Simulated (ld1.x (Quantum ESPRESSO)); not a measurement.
# Scattering properties, TM semilocal potential for americium (Am)

americium (Am), norm-conserving Troullier–Martins (semilocal form), made with ld1.x (Quantum ESPRESSO) 7.5 (LDA (PZ), scalar-relativistic). Core [Xe] 4f14 5d10 5f6, reference 6s2 6p6 6d1 7s2 7p0. Waves: 6s (bound): rc 1.50 bohr; 6d (bound): rc 3.25 bohr; 6f channel at 0.35 Ry: rc 3.30 bohr; 6p (bound): rc 2.55 bohr. Local part: the p channel. Core correction: Bessel-smoothed model core inside 1.50 bohr.

Occupied shells without a wave of their own: 7s. They enter only through the test configuration that unscreens the potential, and ld1.x also counts them in the model core charge.

The phase is arctan(r·u′/u) with u = r·R(r), unwrapped; energies in Ry, scanned from -6 to 5 Ry. A pole is an energy at which the radial function vanishes at the test radius. The pseudo phase is shifted by a multiple of π to meet the all-electron one at the reference energy, and phase errors are pseudo minus all-electron; the curves can meet again beyond the range given. Levels narrower than the energy grid can be missing from the lists of poles. n/a: not evaluated, since a narrow level or a reset projector energy made the automatic matching unsafe.

Question: For each channel, where are the poles, and over which energies does the pseudopotential scatter like the atom?

Answer:

```
channel  radius (bohr)  reference energy (Ry)  poles, all-electron  poles, pseudo  unbroken range about the reference energy with phases within 0.05 rad  phase error 1 Ry above the reference energy (rad)
      s           3.59                  -3.99                 0.84           0.80                                                                    n/a                                                n/a
      p           3.59                  -1.87          -1.82, 2.10    -1.82, 1.72                                                             below -0.2                                             -0.005
      d           3.59                  -0.17           0.29, 4.08     0.28, 3.83                                                              below 1.5                                             -0.005
      f           3.59                   0.35          -0.42, 2.53     1.17, 4.60                                                            -0.3 to 0.6                                             -0.810
```

ld1.x takes every shell without a wave as core, so the model core holds the 7s electrons as well and exchange and correlation see them twice. This cancels in the reference configuration, but the file is broken for other ones, and its errors say nothing about a proper core correction.

Phases in the f channel:

| E (Ry) | all-electron | pseudo |
| --- | --- | --- |
| -6.00 | 1.460 | -1.681 |
| -5.74 | 1.458 | -1.683 |
| -5.48 | 1.456 | -1.685 |
| -5.22 | 1.453 | -1.688 |
| -4.96 | 1.450 | -1.691 |
| -4.70 | 1.447 | -1.694 |
| -4.44 | 1.444 | -1.697 |
| -4.18 | 1.440 | -1.700 |
| -3.92 | 1.437 | -1.704 |
| -3.66 | 1.432 | -1.708 |
| -3.40 | 1.428 | -1.712 |
| -3.14 | 1.422 | -1.717 |
| -2.88 | 1.417 | -1.722 |
| -2.62 | 1.410 | -1.728 |
| -2.36 | 1.403 | -1.735 |
| -2.10 | 1.394 | -1.742 |
| -1.84 | 1.384 | -1.751 |
| -1.58 | 1.372 | -1.761 |
| -1.32 | 1.357 | -1.772 |
| -1.06 | 1.336 | -1.786 |
| -0.80 | 1.303 | -1.804 |
| -0.54 | 1.162 | -1.825 |
| -0.28 | -1.801 | -1.855 |
| -0.02 | -1.881 | -1.896 |
| 0.24 | -1.960 | -1.962 |
| 0.50 | -2.087 | -2.095 |
| 0.76 | -2.354 | -2.568 |
| 1.02 | -3.038 | -4.354 |
| 1.28 | -3.946 | -4.839 |
| 1.54 | -4.347 | -5.071 |
| 1.80 | -4.518 | -5.388 |
| 2.06 | -4.611 | -6.080 |
| 2.32 | -4.673 | -6.958 |
| 2.58 | -4.721 | -7.368 |
| 2.84 | -4.762 | -7.548 |
| 3.10 | -4.803 | -7.646 |
| 3.36 | -4.850 | -7.708 |
| 3.62 | -4.912 | -7.752 |
| 3.88 | -5.009 | -7.786 |
| 4.14 | -5.212 | -7.813 |
| 4.40 | -5.830 | -7.837 |
| 4.66 | -7.000 | -7.859 |
| 4.92 | -7.449 | -7.879 |

Run time: the run behind this took 3 s on one thread (processor not recorded).
